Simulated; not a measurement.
Compare A (`N[Si@H]1[GeH2][C@@H]1F`) with its isomer B (`N[Si]1(F)[CH2][GeH2]1`).

Gas-phase electronic energies from the program, PBE0-D4/def2-TZVP geometries. CCSD(T)/CBS adds triple-zeta CCSD(T) − MP2 to the extrapolated MP2 energy (def2 sets, frozen cores). DFT in def2-TZVPP. For Ge outer-core shells are correlated without core-valence functions, which leaves a few kJ/mol of doubt a bond. Scalar relativity is left out up to krypton. Each species was taken in one conformer, which may not be the lowest.

A:

Z-matrix (Å, degrees):
```
Si
Ge 1 2.340
C 1 1.862 2 56.6
N 1 1.705 2 138.1 3 105.5
H 1 1.481 2 106.9 3 -107.4
H 2 1.536 1 114.4 3 105.4
H 2 1.535 1 133.7 3 -83.8
F 3 1.374 1 125.9 2 -124.8
H 3 1.098 1 111.8 2 97.4
H 4 1.007 1 120.2 2 120.9
H 4 1.006 1 122.0 2 -29.7
```

B:

Z-matrix (Å, degrees):
```
Si
F 1 1.600
C 1 1.837 2 114.8
N 1 1.692 2 114.7 3 139.5
Ge 1 2.279 2 119.0 3 -66.8
H 3 1.088 1 118.5 2 -4.3
H 3 1.087 1 120.2 2 140.1
H 4 1.008 1 121.2 2 -81.1
H 4 1.006 1 121.8 2 72.4
H 5 1.531 1 124.1 2 11.9
H 5 1.531 1 123.1 2 -162.4
```

(1) Which isomer does CCSD(T)/CBS put lower? Give the gap. (An estimate is asked.)

(2) Give E(B) − E(A) in kcal/mol with ωB97M-V, B2PLYP, PBE0-D4, r2SCAN-D4, CCSD(T)/def2-TZVPP, PBE-D4, HF/def2-TZVPP. (An estimate is asked.)

Largest T1 diagnostic: 0.013.

Results:

(1) Computed: B, by 64.0 kcal/mol.

(2) The calculation gave: ωB97M-V -62.7, B2PLYP -63.0, PBE0-D4 -60.6, r2SCAN-D4 -62.1, CCSD(T)/def2-TZVPP -63.6, PBE-D4 -57.9, HF/def2-TZVPP -65.0. None reverses the order clearly.

From PBE to PBE0 (25 % exact exchange), in def2-TZVPP and without D4, E(B) − E(A) moves by −2.8 kcal/mol.

Wall-clock times of runs on species here (11 atoms): PBE-D4/def2-TZVPP single point (2 runs), 3.5 to 3.6 s each; PBE0-D4/def2-TZVPP single point (2 runs), 4.6 to 4.7 s each; B97M-V/def2-TZVPP single point, 12 s; wB97M-V/def2-TZVPP single point (2 runs), 17 to 18 s each; PBE0-D4/def2-TZVP vibrational analysis, 3.7 min; CCSD(T)/def2-TZVPP single point (2 runs), 6 to 6.6 min each. They ran on 4 threads of Arm Neoverse V1. The hosts were shared, and the program was a development build.
